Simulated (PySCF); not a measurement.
**Vertical excitation energies**

Species: CH9FGe2Si.
InChI=1S/CH9FGe2Si/c1-5-4-3-2/h3-5H2,1H3

The calculation used TDDFT PBE0/def2-SVPD, vertical, gas phase, core orbitals frozen in the response in PySCF 2.14.0, density-fitted response routines. The structure is a single PBE0-D3(BJ)/def2-SVP conformer in the gas phase; no vibrational or solvent corrections. The PBE0/def2-SVPD calculation is non-relativistic and has no spin–orbit coupling, an omission that weighs most on germanium. Torsions of this conformer, `[CH3:1][SiH2:2][GeH2:3][GeH2:4][F:5]`: C1–Si2–Ge3–Ge4 56°, Si2–Ge3–Ge4–F5 -17°.

**Question.** List the vertical singlet excitations with oscillator strengths and describe the spectrum.

**Answer.** 

```json
{"state": "S1", "E (eV)": "5.92", "E (hartree)": "0.2176", "f": "0.090", "main configurations (H = HOMO, L = LUMO)": "H→L (90%)"}
{"state": "S2", "E (eV)": "6.61", "E (hartree)": "0.2429", "f": "0.0014", "main configurations (H = HOMO, L = LUMO)": "H→L+2 (65%), H-1→L (28%)"}
{"state": "S3", "E (eV)": "6.66", "E (hartree)": "0.2449", "f": "0.019", "main configurations (H = HOMO, L = LUMO)": "H-1→L (46%), H→L+2 (26%), H→L+1 (24%)"}
{"state": "S4", "E (eV)": "6.81", "E (hartree)": "0.2501", "f": "0.225", "main configurations (H = HOMO, L = LUMO)": "H→L+1 (64%), H-1→L (18%)"}
{"state": "S5", "E (eV)": "6.95", "E (hartree)": "0.2553", "f": "0.086", "main configurations (H = HOMO, L = LUMO)": "H→L+3 (90%)"}
{"state": "S6", "E (eV)": "7.20", "E (hartree)": "0.2645", "f": "0.0019", "main configurations (H = HOMO, L = LUMO)": "H-2→L (58%), H-3→L (31%)"}
```

The lowest singlet comes at 209 nm (571 kJ/mol) in the ultraviolet; it is of moderate strength; its leading configuration is HOMO→LUMO (90%). The most intense listed level is S4 at 6.81 eV (182 nm, f = 0.225), 0.88 eV above S1. Löwdin shares by element: HOMO germanium 51%, silicon 20%, hydrogen 5% or more (atoms not listed hold the other 24%); LUMO germanium 54%, silicon 11%, hydrogen 8% or more (atoms not listed hold the other 27%). The oscillator strengths of these states sum to 0.424; summed over the whole spectrum of an exact calculation they would give the number of electrons, 102 (Thomas–Reiche–Kuhn). The listed states span 1.28 eV, and the widest gap between neighbours is 0.69 eV (S1 to S2). Orbital energies (eV): HOMO-3 -9.46, HOMO-2 -9.19, HOMO-1 -8.58, HOMO -7.80, LUMO -0.78, LUMO+1 -0.10, LUMO+2 0.06. Singlets were solved by full linear response.

The TDDFT PBE0/def2-SVPD run behind this (14 atoms in its input) took 49 s (wall time) on one thread (processor not recorded).
